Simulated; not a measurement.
C₂H₈AgBr₂N₂⁺, that is Ag(en)Br2 with one electron fewer. Charge 1, multiplicity 1. Geometry PBE-D4/def2-SVP, that of the neutral doublet.

```xyz
15

Ag    1.411   -1.049    0.555
N    -0.460   -1.079   -0.822
C    -1.335    0.053   -0.494
C    -0.500    1.313   -0.229
N     0.480    1.061    0.834
H    -0.116   -1.052   -1.791
H    -0.890   -2.001   -0.684
H    -2.089    0.270   -1.284
H    -1.901   -0.211    0.424
H     0.059    1.582   -1.149
H    -1.181    2.165   -0.006
H     0.067    1.082    1.775
H     1.274    1.712    0.842
Br    3.311   -0.396    2.063
Br    1.868   -3.448   -0.035
```

In the def2 sets Ag takes a core potential; there is no spin–orbit coupling.

(1) Estimate the orbital energies around the gap (eV) with PBE-D4/def2-TZVP, revPBE-D4/def2-TZVP, PBE0-D4/def2-TZVP.

Results:

(1) 
```tsv
orbital	PBE-D4/def2-TZVP	revPBE-D4/def2-TZVP	PBE0-D4/def2-TZVP
HOMO−5	-12.48	-12.41	-13.65
HOMO−4	-12.09	-12.02	-13.13
HOMO−3	-10.74	-10.68	-12.13
HOMO−2	-10.58	-10.52	-11.95
HOMO−1	-10.57	-10.50	-11.90
HOMO	-10.48	-10.43	-11.87
LUMO	-10.03	-9.96	-9.69
LUMO+1	-5.51	-5.39	-4.60
LUMO+2	-4.58	-4.46	-3.86
LUMO+3	-4.21	-4.12	-3.31
LUMO+4	-4.18	-4.10	-3.20
LUMO+5	-3.51	-3.45	-2.56
```

Wall times with 15 atoms in the input: revPBE-D4/def2-TZVP single point, 3.4 s; PBE-D4/def2-TZVP single point, 3.5 s; PBE0-D4/def2-TZVP single point, 7.5 s. They ran on 6 threads of Intel Xeon at 2.7 GHz. Each time covers all that its run computed. The hosts were shared, and the program was a development build.
